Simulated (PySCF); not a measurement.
All of these have the formula C5H11NO. Level of theory: TDDFT CAM-B3LYP/def2-SVPD, vertical, gas phase, core orbitals frozen in the response (PySCF). Geometries: GFN2-xTB; one conformer of each isolated species. Triplets are in the Tamm–Dancoff approximation.

A. `CC(C)(C)NC=O`
B. `CO[C@H]1C[C@@H](N)C1`
C. `CN1CCOCC1`

Lowest singlet levels (six at most, fewer where fewer were computed) with oscillator strengths:

1. 6.36 eV (f 0.018); 7.03 eV (f 0.010); 7.04 eV (f 0.064); 7.38 eV (f 0.097); 7.51 eV (f 0.020); 7.90 eV (f 0.010); T1 6.17 eV
2. 5.72 eV (f 0.001); 6.92 eV (f 0.014); 7.08 eV (f 0.040); 7.57 eV (f 0.207); 8.04 eV (f 0.006); 8.14 eV (f 0.077); T1 5.23 eV
3. 6.30 eV (f 0.027); 7.01 eV (f 0.003); 7.14 eV (f 0.011); 7.49 eV (f 0.003); 7.66 eV (f 0.025); 7.81 eV (f 0.020); T1 6.02 eV

**Question.** Match each spectrum to its molecule.

**Answer.** 1 = C, 2 = A, 3 = B.
- A: S1 at 5.72 eV, HOMO→LUMO+2 (94%); Löwdin shares by element: HOMO oxygen 64%, carbon 13% or more, hydrogen 8% or more, nitrogen 6%; LUMO carbon 28% or more, hydrogen 23% or more (atoms not listed hold the other 48%); HOMO -8.85 and LUMO 1.04 eV; point group Cs.
- B: S1 at 6.30 eV, HOMO→LUMO+1 (48%), HOMO→LUMO (38%); Löwdin shares by element: HOMO nitrogen 50%, carbon 23% or more, oxygen 7% (atoms not listed hold the other 19%); LUMO carbon 27% or more, hydrogen 16% or more (atoms not listed hold the other 56%); HOMO -8.11 and LUMO 1.39 eV.
- C: S1 at 6.36 eV, HOMO→LUMO (89%); Löwdin shares by element: HOMO nitrogen 55%, carbon 23% or more (atoms not listed hold the other 22%); LUMO carbon 34% or more, hydrogen 7% or more (atoms not listed hold the other 58%); HOMO -7.80 and LUMO 1.44 eV; point group Cs.
B and C have S1 within 0.06 eV of each other; their strongest listed levels stand at 6.30 eV (f 0.027) and 7.38 eV (f 0.097).

Timing: 3 timed runs behind this (TDDFT CAM-B3LYP/def2-SVPD; inputs of 18 atoms) needed 56 s to 1.7 min of wall time each, on one thread (processor not recorded).
